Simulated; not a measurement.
Reactions of `[CH3][Ge]([CH3])([CH3])[Cl]`.

Isolated molecules relaxed with PBE0-D4/def2-TZVP; ΔE leaves out vibrations. CBS: MP2 limit from def2 TZ/QZ plus the TZ coupled-cluster correction, frozen cores. This one scheme is used for every species. For Ge outer-core shells are correlated without core-valence functions, which leaves a few kJ/mol of doubt a bond. Scalar relativity is left out up to krypton. One conformer a species, not always the lowest.

Q: Order these by ΔE at CCSD(T)/CBS, lowest first. (An estimate is asked.)
A. `[CH3][Ge]([CH3])([CH3])[Cl]` + `C#N` → `[CH3][Ge]([CH3])([CH3])[C]#N` + HCl
B. `[CH3][Ge]([CH3])([CH3])[Cl]` + `COCS` → `COCSC` + `[CH3][GeH]([CH3])[Cl]`
C. `[CH3][Ge]([CH3])([CH3])[Cl]` + H–F → `[CH3][Ge]([CH3])([F])[Cl]` + CH₄
D. `[CH3][Ge]([CH3])([CH3])[Cl]` + `CC(C)N` → `CC(C)[NH][Ge]([CH3])([CH3])[Cl]` + CH₄
E. `[CH3][Ge]([CH3])([CH3])[Cl]` + H₂ → `[CH3][GeH]([CH3])[CH3]` + HCl
F. `[CH3][Ge]([CH3])([CH3])[Cl]` → `CC` + `[CH3][Ge][Cl]`
G. `[CH3][Ge]([CH3])([CH3])[Cl]` + H₂ → `[CH3][GeH]([CH3])[Cl]` + CH₄
H. `[CH3][Ge]([CH3])([CH3])[Cl]` + `CC1CO1` → `CC1(C)CO1` + `[CH3][GeH]([CH3])[Cl]`

A: C (-0.85 eV), D (-0.38 eV), G (-0.27 eV), H (+0.22 eV), B (+0.44 eV), A (+0.54 eV), E (+0.82 eV), F (+1.52 eV).

Largest T1 diagnostic: 0.014, for `C#N`.

Wall times of runs on species here: PBE0-D4/def2-TZVP vibrational analysis (14 runs), 0.15 s to 6 min each. They ran on 2 to 4 threads of various AMD EPYC, Arm Neoverse and Intel Xeon processors (where recorded), plus one NVIDIA H100 GPU for 2 of the runs. Some shared hosts and GPUs; development build.
